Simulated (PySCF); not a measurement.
B(Cl)2(Et) (C2H5BCl2), SMILES ClB(CC)Cl.

The structure is a stationary point at PBE0-D3(BJ)/def2-SVP. One conformer was computed; it need not be the lowest.

Two levels are set side by side: PBE/def2-TZVP (PySCF) and HF/def2-TZVP (PySCF). Same geometry, gas phase. Differences are taken from unrounded values.

```
quantity                         HF
---------------------------  ------
orbital gap (eV)              14.85
highest occupied level (eV)  -12.20
lowest empty level (eV)        2.65
dipole moment (D)              1.64
mean polarisability (bohr³)    57.5
```

Task: What does PBE give, and how far is it from HF? (The exact figures need the calculation; the answer reports its results.)

Result: 
```json
[
 {"quantity": "orbital gap (eV)", "PBE": "5.32", "PBE minus HF": "-9.53"},
 {"quantity": "highest occupied level (eV)", "PBE": "-7.47", "PBE minus HF": "4.73"},
 {"quantity": "lowest empty level (eV)", "PBE": "-2.15", "PBE minus HF": "-4.80"},
 {"quantity": "dipole moment (D)", "PBE": "1.41", "PBE minus HF": "-0.23"},
 {"quantity": "mean polarisability (bohr³)", "PBE": "63.9", "PBE minus HF": "6.4"}
]
```

Without exact exchange PBE keeps part of each electron's self-repulsion, which lifts occupied levels and narrows the gap. PBE's more diffuse valence density responds more strongly to a field. Differences between two approximate levels are no errors against the true value.

Rough cost on one machine, each run with all the roots and properties that it gave: HF against PBE about 1/3.
